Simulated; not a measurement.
Harmonic frequencies (cm⁻¹) at PBE0-D4/def2-TZVP from the program: 131, 206, 286, 515, 568, 735, 825, 918, 2283.

(1) Which molecule is it?
A. `[NH2][Al][F]`•
B. `C[O]`•
C. `F[SiH]([S])Cl`•
D. `[O][Si](F)(F)Cl`•

Answers

(1) C.

Wall times of runs on species here: PBE0-D4/def2-TZVP relaxation (4 runs), 14 s to 1.7 min each. They ran on 2 to 4 threads (processor not recorded). Development build of the program.
